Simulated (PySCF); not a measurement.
Ligands exchanged one at a time, Ge Cl-OCH3. Gas-phase values, no solvent. One relaxed conformer stands for each flexible species; it need not be the lowest. Strings in code marks are SMILES. All members: neutral, multiplicity 1. Level: M06-2X/def2-TZVP // PBE0-D3(BJ)/def2-SVP (PySCF), beside PBE-D3(BJ)/def2-TZVP // PBE0-D3(BJ)/def2-SVP (PySCF) at the same geometries.  Orbital energies are measured against the vacuum level.

| species | HOMO, PBE (eV) | HOMO, M06-2X (eV) |
|---|---|---|
| `[Cl][Ge]([Cl])([Cl])[Cl]` | -8.20 | -11.05 |
| `C[O][Ge]([Cl])([Cl])[Cl]` | -7.29 | -10.52 |
| `C[O][Ge]([Cl])([Cl])[O]C` (C–O–Ge–Cl torsion 58°, Cl–Ge–O–C torsion 58°) | -7.00 | -10.26 |
| `C[O][Ge]([Cl])([O]C)[O]C` | -6.79 | withheld |
| `C[O][Ge]([O]C)([O]C)[O]C` | -6.45 | -9.70 |

Task: Fit y = a + b·x, y being the HOMO at the first level, to the 4 complete rows by least squares, with x = the PBE value in eV. Give a, b and the rms residual, and predict the withheld value.

Result: Means of the 4 rows: x̄ = -7.235, ȳ = -10.383 eV. Σ(x − x̄)² = 1.6057 and Σ(x − x̄)(y − ȳ) = 1.2163, so b = 0.757 and a = ȳ − b·x̄ = -4.906 eV. The rms residual is 0.077 eV. At x = -6.79 the line gives -10.05 eV. The run for `C[O][Ge]([Cl])([O]C)[O]C` gave -10.05 eV, so the line is off by 0.00 eV, within twice the rms residual.

Codes: PySCF.
